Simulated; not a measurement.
The numbers below are computed, except where a source is named.
The mean radii <r> (bohr) of the occupied orbitals of an atom or ion are listed with their occupations. Code: a radial shooting solver on a logarithmic mesh with Libxc functionals. Model: scalar-relativistic Kohn-Sham, PBE, spin-unpolarised, spherical densities, point nucleus.

| orbital | occ. | <r> |
|---|---|---|
| 1s | 2 | 0.01386 |
| 2s | 2 | 0.05812 |
| 2p | 6 | 0.05401 |
| 3s | 2 | 0.1478 |
| 3p | 6 | 0.1510 |
| 3d | 10 | 0.1365 |
| 4s | 2 | 0.2930 |
| 4p | 3 | 0.3052 |

Name the element and its charge.

Answer. Z = 91, protactinium, charge +58: Pa58+ in [Ar] 3d10 4s2 4p3. The 1s radius gives Z: for a bare nucleus <r> = (2 gamma + 1)/(2Z) with gamma = sqrt(1 - (Z/c)^2), 0.01371 bohr for Z = 91, and screening makes it slightly larger (0.01386 here). The occupations add up to 33, and the charge is Z minus that.

The run behind this took 0.12 s (wall time) on one thread (processor not recorded).
